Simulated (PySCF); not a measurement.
## ¹⁹F chemical shifts

[PySCF 2.14: shielding tensors at PBE0/pcSseg-1 (GIAO); GFN2-xTB geometry; a single conformation; relativity neglected; one averaged value for each set of equivalent atoms; isolated molecule]

Shieldings were converted by a linear fit to measured shifts: ¹⁹F (scatter 6.0 ppm rms, 7.0 ppm with the 5 outliers that the fit left out vs CFCl3, solution or neat liquid, with a term for F on sp3 carbon). A few per cent of atoms miss by over 2 rms, more outside the fitted compound classes.

(1) Give the ¹⁹F shifts of `COCC1=C(F)[Si@H](OC)C1`.

(2) Order these by ¹⁹F shift, lowest first.
A. FC(F)(F)C#CC1CC1
B. CCOC1=C(F)[Si@@H](OC)C1
C. C[Si](C)(C)c1nnc(F)o1
D. CC(=O)/C=C(\C)O[SiH2]CF
E. F[C@@H]1C[C@@H]1CO[C@H]1OC[SiH2]1
F. COCC1=C(F)[Si@H](OC)C1

Results:

(1) 
```csv
compound,environment,δ (ppm)
COCC1=C(F)[Si@H](OC)C1,vinylic fluorine,-97.5
```

(2) D (-267.6 ppm, fluorine on an sp3 carbon), E (-225.1 ppm, fluorine on an sp3 carbon), B (-138.4 ppm, vinylic fluorine), C (-121.0 ppm, aryl fluorine), F (-97.5 ppm, vinylic fluorine), A (-49.4 ppm, fluorine of a CF3 group).

Timing: 7 timed runs behind this (PBE0/pcSseg-1 NMR shielding; inputs of 14 to 21 atoms) took 36 s to 2.6 min of wall time each (median 70 s), on one thread of various Arm Neoverse processors (where recorded). Some hosts were shared with other jobs.
